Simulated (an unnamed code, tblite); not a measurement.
Forces on RhCp(isoprene) (C₁₀H₁₃Rh) at its PBE-D4/def2-SVP geometry. Charge 0, multiplicity 1.

In the def2 sets Rh takes a core potential; there is no spin–orbit coupling. The xTB rows come from tblite. LC-ωPBE has ω = 0.4 bohr⁻¹. Single mean-field runs in def2-TZVP are fitted with def2-universal-jkfit.

GFN2-xTB (tblite), largest force 0.70 eV/Å:

```xyz
24
positions Å, forces eV/Å
Rh   -0.154    0.357   -0.198   -0.045   -0.318   -0.489
C    -1.172    0.860    1.753    0.441    0.155   -0.434
C    -1.986    1.300    0.639    0.527    0.100   -0.162
C    -1.253    2.289   -0.086    0.124   -0.405    0.358
C     0.030    2.445    0.565   -0.216   -0.621    0.004
C     0.059    1.590    1.718   -0.373    0.124   -0.078
H    -1.468    0.122    2.508    0.066    0.535   -0.272
H    -2.996    0.944    0.404    0.416    0.334    0.261
H    -1.599    2.833   -0.973    0.109   -0.115    0.578
H     0.822    3.139    0.258   -0.489   -0.197    0.279
H     0.885    1.499    2.433   -0.517    0.208   -0.247
C    -0.743   -1.557   -0.926    0.056    0.037    0.214
C     0.617   -1.599   -0.440   -0.155    0.502   -0.469
C     1.076   -2.492    0.681    0.091   -0.319    0.347
C     1.501   -0.629   -1.048   -0.339    0.019    0.161
C     0.927    0.249   -2.034    0.043    0.033    0.186
H    -1.497   -2.113   -0.343    0.410    0.064   -0.362
H     1.911   -2.038    1.253   -0.448   -0.225   -0.341
H     0.246   -2.709    1.382    0.430    0.131   -0.393
H     1.431   -3.466    0.279   -0.200    0.582    0.154
H     2.519   -0.493   -0.647   -0.437   -0.094   -0.304
H     1.513    1.136   -2.327   -0.138   -0.540    0.005
H    -0.957   -1.516   -2.008    0.126   -0.209    0.634
H     0.289   -0.151   -2.841    0.519    0.219    0.371
```

PBE0-D4/def2-TZVP (unnamed code), largest force 0.62 eV/Å:

```
Rh 0.022 -0.097 -0.130
C 0.158 0.149 -0.217
C 0.280 0.097 0.002
C 0.074 -0.204 0.227
C -0.167 -0.224 0.088
C -0.243 0.033 -0.206
H 0.177 0.396 -0.431
H 0.576 0.185 0.113
H 0.204 -0.329 0.483
H -0.433 -0.405 0.160
H -0.444 0.027 -0.412
C 0.211 -0.096 -0.002
C -0.139 0.385 -0.280
C 0.062 -0.128 0.176
C -0.249 0.019 0.111
C 0.080 -0.166 0.043
H 0.419 0.267 -0.297
H -0.410 -0.200 -0.289
H 0.390 0.127 -0.351
H -0.182 0.489 0.169
H -0.580 -0.055 -0.197
H -0.282 -0.488 0.165
H 0.128 0.000 0.607
H 0.347 0.218 0.469
```

LC-ωPBE/def2-TZVP (unnamed code), largest force 0.80 eV/Å:

```
Rh 0.107 -0.184 -0.160
C 0.312 0.218 -0.439
C 0.515 0.150 -0.056
C 0.127 -0.403 0.366
C -0.269 -0.476 0.099
C -0.402 0.003 -0.401
H 0.176 0.415 -0.434
H 0.584 0.199 0.125
H 0.203 -0.326 0.502
H -0.449 -0.407 0.171
H -0.457 0.035 -0.415
C 0.350 0.083 0.085
C -0.277 0.628 -0.410
C 0.110 -0.227 0.261
C -0.461 0.099 0.159
C -0.020 -0.212 0.261
H 0.462 0.259 -0.320
H -0.461 -0.219 -0.323
H 0.433 0.149 -0.391
H -0.212 0.572 0.184
H -0.623 -0.056 -0.210
H -0.276 -0.537 0.170
H 0.144 -0.001 0.664
H 0.384 0.236 0.512
```

Wall times with 24 atoms in the input: PBE0-D4/def2-TZVP single point in the unnamed code, 2.8 s on one NVIDIA H100 GPU, with 2 threads; LC-wPBE/def2-TZVP single point in the unnamed code, 3.4 s on one NVIDIA H100 GPU, with 2 threads. They ran on 2 threads of AMD EPYC 7R13, plus one NVIDIA H100 GPU. The times give a sense of scale, and aren't a controlled comparison. The hosts and some GPUs were shared, so the times are rough. The unnamed code was a development build.
